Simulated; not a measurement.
Reactions of `BN=CO`.

Gas-phase electronic energies from the program, PBE0-D4/def2-TZVP geometries. CBS: MP2 limit from def2 TZ/QZ plus the TZ coupled-cluster correction, frozen cores. This one scheme is used for every species. Double bonds are as drawn, so ΔE can hold a change between cis and trans. For Ge outer-core shells are correlated without core-valence functions, which leaves a few kJ/mol of doubt a bond. Scalar relativity is left out up to krypton. Each species was taken in one conformer, which may not be the lowest. Close contacts that the SMILES don't draw, and that count in the energies: F···B 1.81 Å in `B/C=C(/B)CF`.

Problem. Order these by ΔE at CCSD(T)/CBS, lowest first. (An estimate is asked.)
A. `BN=CO` + `N[SiH3]` → `BN[SiH3]` + `N=CO`
B. `BN=CO` + `[SiH3][O][AlH][SiH3]` → `[BH2][Al]([SiH3])[O][SiH3]` + `N=CO`
C. `BN=CO` + HCl → `B/N=C\Cl` + H₂O
D. `BN=CO` + `B/C=C/CF` → `B/C=C(/B)CF` + `N=CO`
E. `BN=CO` + `B[CH2][GeH2][F]` → `O/C=N/BF` + `B[CH2][GeH3]`
F. `BN=CO` + `F[SiH2]N[SiH3]` → `BN([SiH3])[SiH2]F` + `N=CO`
G. `BN=CO` + `CCNC(C)(C)C` → `BN(CC)C(C)(C)C` + `N=CO`
H. `BN=CO` + `BC(C)=C=C` → `BC(B)=C=C` + `C/N=C/O`

Solution. E (-70.6 kJ/mol), G (-50.3 kJ/mol), A (-37.2 kJ/mol), F (-15.4 kJ/mol), C (+20.4 kJ/mol), D (+75.1 kJ/mol), H (+104.1 kJ/mol), B (+133.4 kJ/mol).

Largest T1 diagnostic: 0.015, for `BN=CO`.

Wall times of runs on species here: PBE0-D4/def2-TZVP vibrational analysis (12 runs), 0.8 s to 2.8 min each. They ran on 2 to 4 threads of various AMD EPYC, Arm Neoverse and Intel Xeon processors (where recorded), plus one NVIDIA H100 GPU for one of the runs. Some shared hosts and GPUs; development build.
